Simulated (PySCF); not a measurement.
# Checking a proposed structure

A compound C3H11NO2Si2 gives the data below (simulated from a calculation) and was assigned the structure `CC(=O)N(C)[SiH2]O[SiH3]`.

¹³C{¹H} NMR (computed): δ 179.9 (C), 24.6 (CH3), 2.4 (CH3).

¹H NMR (400 MHz, computed): δ 3.44 (s, 3H), 2.17 (s, 3H), 0.38 (br s, 2H), 0.29 (s, 3H).

Method: structure optimised with GFN2-xTB, PBE0/pcSseg-1 with gauge-including orbitals, in PySCF (in vacuum, one computed conformer, relativity neglected, fast rotation and ring inversion assumed for equivalent nuclei).

Referencing at the same level of theory: ¹H, ¹³C vs TMS.

Q: Compare with the shifts computed for the proposed structure, pairing carbons in order of shift.

A: Structure with atom numbers: `[CH3:1][C:2](=[O:3])[N:4]([CH3:5])[SiH2:6][O:7][SiH3:8]`. Each H is labelled by its parent atom.

```csv
atom,computed for proposal,given list,difference
C2,181.2,179.9,+1.3
C5,31.9,24.6,+7.3
C1,20.9,2.4,+18.5
```

The rms difference is 11.5 ppm and the largest +18.5 ppm at C1 (methyl carbon α to a carbonyl). The proposal doesn't fit.

Q: Which isomer fits?

A: SMILES CC(=O)O[Si@@](C)(N)[SiH3].

1. Carbon types of the structure: 1 × C, 2 × CH3, leaving 5 H on heteroatoms.
2. δC 179.9: carbonyl carbon.
3. δH 2.17: hydrogen on a methyl carbon α to a carbonyl; α to C=O.
4. δH 0.38: hydrogen on a nitrogen bonded to Si; labile proton, position sensitive to the medium.
5. δH 0.29: hydrogen on a methyl carbon bonded to Si; an electropositive neighbour shields it, as in TMS itself.

Other isomers checked: CO[Si@@H]([SiH3])NC(C)=O (rms 20.6 ppm); CNC(=O)[C@H]([SiH3])O[SiH3] (rms 27.3 ppm).

The data come from this structure; uniqueness wasn't tested.

OH/NH shifts are gas-phase values; hydrogen bonding in solution moves them, usually downfield. Shifts are as computed. Against solution values, carbons near 30 ppm lie about +3 ppm off and those near 130 ppm about +5 ppm. Of 1309 compounds with measured shifts, 239 miss one by over three times the rms of a fit or turn the order of signals round; such compounds aren't used in these exercises. No couplings were computed; multiplicities are counted from neighbouring protons, with m where these are inequivalent, close in shift, in a saturated or five-membered ring or joined by F or P, and br s for small geminal =CH2 splittings.

Timing: 4 timed runs behind this (PBE0/pcSseg-1 NMR shielding; inputs of 19 atoms) took 37 to 82 s of wall time each, on one thread of Arm Neoverse N1 or Arm Neoverse V1. The hosts were shared with other jobs, which can slow a run.
